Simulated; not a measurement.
As, configuration [Ar] 3d10 4s1.75 4p3 5s0.25 (fractional occupations, a model configuration). Calculated with a radial shooting solver on a logarithmic mesh with Libxc functionals: scalar-relativistic Kohn-Sham, BLYP, spin-polarised, spherical densities, finite nucleus; open shells are filled with parallel spins first; Fermi nuclear charge, rms radius 4.0968 fm.

Local quantities along the radius. ELF = 1/(1 + alpha^2) is the electron localisation function; alpha = (tau - tau_W)/tau_unif compares the Pauli kinetic energy density with that of the uniform gas (summed over spins). tau is taken from the large components.

```
   r/bohr * ELF (the largest magnitude, 1, reaches the edge; | marks zero)
 0.001527 |                                                      *
 0.002086 |                                                      *
 0.002827 |                                                      *
 0.003863 |                                                      *
 0.005235 |                                                      *
 0.007152 |                                                      *
 0.009693 |                                                      *
  0.01324 |                                                      *
  0.01795 |                                                      *
  0.02452 |                                                     *
  0.03323 |                                                  *
  0.04539 |                                    *
  0.06152 |                  *
  0.08405 |                  *
   0.1139 |                                   *
   0.1556 |                                           *
   0.2109 |                                *
   0.2881 |            *
   0.3905 |                          *
   0.5335 |                                         *
    0.723 |                                      *
   0.9877 |                   *
    1.339 |           *
    1.829 |                                  *
    2.478 |                                           *
    3.386 |                                *
    4.589 |       *
    6.269 | *
    8.496 |                      *
    11.61 |                                                     *
    15.73 |                                                      *
    21.49 |                                                      *
```

On this mesh the ELF has minima near r = 0.072, 0.29, 1.3, 6.3 bohr, which separate the shells, and maxima near 0.16 (0.80), 0.62 (0.77), 2.5 (0.80).

Timing: the calculation behind this took 0.21 s of wall time on one thread (processor not recorded).
